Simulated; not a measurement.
System: AlHCl₂, charge 0, singlet. AlHCl2 (SMILES [Cl][AlH][Cl]).
B3LYP-D3(BJ)/def2-TZVP minimum from the program:
```xyz
4

Al    -0.4687    -0.5272     0.1773
H     -1.4719    -1.6557     0.5570
Cl     1.4529    -0.4793     0.9988
Cl    -1.0079     0.9798    -1.1671
```

Atomisation energy term by term, kcal/mol (programs: the program). Radicals and triplets start from unrestricted determinants; spin-orbit coupling is neglected. Correlated methods leave the cores frozen. Rows without X2C or -DK are non-relativistic. CBS(X,Y): correlation extrapolated as X^-3, Hartree-Fock from the larger set (Q,5: extrapolated as (X+1)exp(-9√X)). A bracket is a step between two methods taken in the basis named. '+ core + X2C': CCSD(T) terms for core correlation (cc-pwCVTZ, 1s frozen past Ne) and scalar relativity (cc-pVTZ-DK). For partners of very few electrons the exact lower level stands in for a higher one.

| term | basis | kcal/mol |
|---|---|---|
| Hartree-Fock | CBS(cc-pV(Q+d)Z,cc-pV(5+d)Z) | 221.81 |
| CCSD correlation | CBS(cc-pV(Q+d)Z,cc-pV(5+d)Z) | 56.11 |
| (T) | CBS(cc-pV(Q+d)Z,cc-pV(5+d)Z) | 5.23 |
| CCSDT(Q) - CCSD(T) | cc-pV(T+d)Z | -0.10 |
| core correlation | cc-pwCVTZ | -0.62 |
| scalar relativity | X2C, cc-pVTZ-DK | -0.95 |
| minus zero-point energy | B3LYP-D3(BJ)/def2-TZVP, harmonic | -6.22 |
| sum: D0 |  | 275.3 |

The step beyond CCSD(T) by other levels: CCSDT(Q) in cc-pV(D+d)Z 0.20 kcal/mol.
